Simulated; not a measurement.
The numbers below are computed, except where a source is named.
The protactinium ion Pa80+, configuration [Ne] 3s1 (the NIST ground configuration). Level of theory: Dirac Kohn-Sham, PBE, spin-unpolarised, spherical densities, finite nucleus; Fermi nuclear charge, rms radius 5.6995 fm (a radial shooting solver on a logarithmic mesh with Libxc functionals).

Radial electron density D(r) = 4 pi r^2 rho(r):

```
   r/bohr * D(r) (the largest magnitude, 144, reaches the edge; | marks zero)
  0.00144 |            *
 0.001611 |              *
 0.001787 |                *
 0.001999 |                  *
 0.002218 |                    *
 0.002461 |                       *
 0.002753 |                          *
 0.003055 |                             *
 0.003389 |                                *
 0.003791 |                                   *
 0.004207 |                                      *
 0.004705 |                                         *
 0.005221 |                                            *
 0.005793 |                                              *
 0.006479 |                                                *
  0.00719 |                                                  *
 0.008042 |                                                   *
 0.008923 |                                                   *
 0.009901 |                                                  *
  0.01107 |                                                 *
  0.01229 |                                               *
  0.01363 |                                              *
  0.01525 |                                           *
  0.01692 |                                          *
  0.01893 |                                         *
    0.021 |                                        *
   0.0233 |                                         *
  0.02607 |                                           *
  0.02892 |                                              *
  0.03209 |                                                 *
   0.0359 |                                                    *
  0.03983 |                                                      *
  0.04455 |                                                      *
  0.04943 |                                                    *
  0.05485 |                                               *
  0.06135 |                                        *
  0.06808 |                                *
  0.07614 |                        *
  0.08449 |                  *
  0.09375 |            *
   0.1049 |        *
   0.1164 |      *
   0.1291 |    *
   0.1444 |   *
   0.1602 |  *
   0.1792 | *
   0.1989 |*
   0.2207 |*
   0.2468 *
   0.2739 *
   0.3039 *
   0.3399 *
   0.3771 *
   0.4218 *
```

D(r) has 2 maxima, at r = 0.00871, 0.0421 bohr, and minima at 0.0203 bohr, inside which lie 2.17 electrons.

The calculation behind this took 0.05 s on one thread (processor not recorded).
